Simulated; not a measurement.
The numbers below are computed, except where a source is named.
Fe IV, 23 electrons, occupied as [Ar] 3d5 (the NIST ground configuration). Code: a radial shooting solver on a logarithmic mesh with Libxc functionals. Model: non-relativistic Kohn-Sham, LDA (Slater exchange, VWN5 correlation), spin-polarised, spherical densities, point nucleus; open shells are filled with parallel spins first.

Normalised radial functions P(r) = r R(r), r in bohr:

r	2p down	3s up	3d up
0.006428	0.0200	0.1633	0.0000
0.007247	0.0251	0.1801	0.0001
0.008171	0.0315	0.1980	0.0001
0.009213	0.0395	0.2169	0.0001
0.01039	0.0495	0.2367	0.0002
0.01171	0.0619	0.2572	0.0002
0.01331	0.0783	0.2793	0.0004
0.01501	0.0974	0.2999	0.0005
0.01692	0.1209	0.3197	0.0007
0.01908	0.1495	0.3381	0.0010
0.02151	0.1843	0.3540	0.0014
0.02426	0.2263	0.3664	0.0020
0.02735	0.2766	0.3739	0.0027
0.03083	0.3366	0.3751	0.0038
0.03477	0.4074	0.3682	0.0053
0.0392	0.4901	0.3516	0.0073
0.0442	0.5857	0.3235	0.0101
0.04983	0.6947	0.2822	0.0138
0.05618	0.8171	0.2264	0.0188
0.06335	0.9522	0.1554	0.0255
0.07142	1.0981	0.0691	0.0343
0.08053	1.2520	-0.0311	0.0460
0.0908	1.4092	-0.1425	0.0610
0.1024	1.5637	-0.2606	0.0804
0.1154	1.7080	-0.3789	0.1050
0.1301	1.8331	-0.4890	0.1357
0.1467	1.9296	-0.5807	0.1735
0.1654	1.9880	-0.6429	0.2193
0.1865	2.0000	-0.6642	0.2737
0.2103	1.9598	-0.6346	0.3370
0.2371	1.8654	-0.5474	0.4089
0.2674	1.7192	-0.4001	0.4885
0.3015	1.5290	-0.1969	0.5738
0.3399	1.3071	0.0511	0.6619
0.3832	1.0696	0.3256	0.7489
0.4321	0.8339	0.6027	0.8300
0.4872	0.6162	0.8555	0.9001
0.5493	0.4292	1.0581	0.9538
0.6243	0.2714	1.1960	0.9880
0.7039	0.1637	1.2404	0.9951
0.7936	0.0911	1.2033	0.9771
0.8948	0.0463	1.0966	0.9349
1.009	0.0213	0.9405	0.8712
1.138	0.0088	0.7586	0.7899
1.283	0.0032	0.5743	0.6956
1.446	0.0010	0.4066	0.5933
1.63	0.0003	0.2677	0.4884
1.838	0.0001	0.1628	0.3862
2.073	0.0000	0.0907	0.2917
2.337	0.0000	0.0459	0.2091
2.635	0.0000	0.0208	0.1412
2.971	0.0000	0.0084	0.0892
3.35	0.0000	0.0029	0.0521
3.777	0.0000	0.0009	0.0280

2p down: eigenvalue -731.41 eV, 0 radial nodes, <r> = 0.237 bohr, 90 % of the charge inside 0.387 bohr. 3s up: eigenvalue -130.57 eV, 2 radial nodes at r = 0.0777, 0.332 bohr, <r> = 0.813 bohr, 90 % of the charge inside 1.22 bohr. 3d up: eigenvalue -45.649 eV, 0 radial nodes, <r> = 0.972 bohr, 90 % of the charge inside 1.63 bohr.

Timing: the run behind this took 0.1 s of wall time on one thread of Arm Neoverse V2. The host was shared, so the time is rough.
